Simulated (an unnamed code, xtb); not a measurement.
## Ranking isomers of C4H7BrClF

4 gas-phase structures of C4H7BrClF, from a drawn sample of its isomers (lower ones may exist). Each was relaxed with GFN2-xTB; where two conformers were screened, the lower at r2SCAN-D4/def2-SVP is listed:

A. `C[C@@H](Cl)[C@](C)(F)Br`, a singlet
B. `FC[C@H](Br)CCCl`, a singlet
C. `FCCC[C@H](Cl)Br`, a singlet
D. `CC[C@](F)(Cl)CBr`, a singlet

Question: Make a reasoned guess at their ranking by r2SCAN-D4/def2-SVP single-point energy.

Answer: Calculated order at r2SCAN-D4/def2-SVP: A (0.000), D (0.025), B (0.310), C (0.442) eV. Less than 1 kcal/mol parts A and D, so the order within that pair means little.

Energies above the lowest of each column, in eV; the last columns are at PBE-D3(BJ)/def2-SVP geometries:

| structure | GFN2-xTB | HF/STO-3G | r2SCAN-D4/def2-SVP | PBE-D3(BJ)/def2-SVP | CCSD(T)/def2-SVP + ΔMP2/def2-TZVPP |
| --- | --- | --- | --- | --- | --- |
| A | 0.000 | 0.058 | 0.000 | 0.000 | 0.000 |
| D | 0.030 | 0.000 | 0.025 | 0.004 | 0.000 |
| B | 0.201 | 0.274 | 0.310 | 0.277 | 0.181 |
| C | 0.197 | 0.369 | 0.442 | 0.368 | 0.337 |

CCSD(T)/def2-SVP + ΔMP2/def2-TZVPP has A and D within 1 kcal/mol of each other at the bottom, and every level picks one of them. Flexible structures stand in one conformer each, not always the lowest. ΔMP2 is the change of the MP2 energy from the smaller to the larger basis.

Over these structures GFN2-xTB departs from r2SCAN-D4/def2-SVP by 0.090 eV on average once a common shift is removed. The r2SCAN-D4/def2-SVP energy: about 1.8 s on a shared host (unnamed code).
